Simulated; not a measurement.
Results of a calculation; reference values are marked as such.
Task: The mean radii <r> (bohr) of the occupied orbitals of an atom or ion are listed with their occupations. Code: a radial shooting solver on a logarithmic mesh with Libxc functionals. Model: scalar-relativistic Kohn-Sham, BLYP, spin-polarised, spherical densities, finite nucleus; Fermi nuclear charge, rms radius of each element as measured or else 0.836 A^(1/3) + 0.57 fm.

| orbital | occ. | <r> |
|---|---|---|
| 1s down | 1 | 0.01260 |
| 1s up | 1 | 0.01260 |
| 2s up | 1 | 0.05284 |
| 2s down | 1 | 0.05284 |
| 2p up | 3 | 0.04999 |
| 2p down | 3 | 0.04998 |
| 3s up | 1 | 0.1358 |
| 3s down | 1 | 0.1358 |
| 3p up | 3 | 0.1409 |
| 3p down | 3 | 0.1408 |
| 3d up | 5 | 0.1284 |
| 3d down | 5 | 0.1283 |
| 4s up | 1 | 0.2802 |
| 4s down | 1 | 0.2804 |
| 4p up | 3 | 0.2984 |
| 4p down | 3 | 0.2986 |
| 4d up | 5 | 0.2999 |
| 4d down | 5 | 0.3002 |
| 4f up | 3 | 0.2776 |

Name the element and its charge. Open shells, if any, are filled with parallel spins first.

Result: Z = 97, berkelium, charge +48: Bk48+ in [Kr] 4d10 4f3. The 1s radius gives Z: for a bare nucleus <r> = (2 gamma + 1)/(2Z) with gamma = sqrt(1 - (Z/c)^2), 0.01244 bohr for Z = 97, and screening makes it slightly larger (0.01260 here). The occupations add up to 49, and the charge is Z minus that.

The calculation behind this took 0.31 s (wall time) on one thread (processor not recorded).
